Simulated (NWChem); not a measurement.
```csv
,SMILES,formula,geometry optimised at
A,C1C=CB(N1)F,C3H5BFN,B3LYP/6-31G* (spherical d)
B,[F][Al]([OH])[SH],AlH2SOF,PBE0/def2-SVP
C,FC(F)(F)BCl,CHBClF3,B3LYP/6-31G* (spherical d)
D,[Ga]([F])([F])[NH]C,CH4F2GaN,B3LYP/6-31G* (spherical d)
```

**Question.** Rank by dipole moment, lowest first, as NWChem gives it at Hartree-Fock/6-31G*. Flexible species stand in one conformer each, which need not be the lowest.

**Answer.** C (1.65 D), B (2.27 D), A (2.57 D), D (3.33 D)
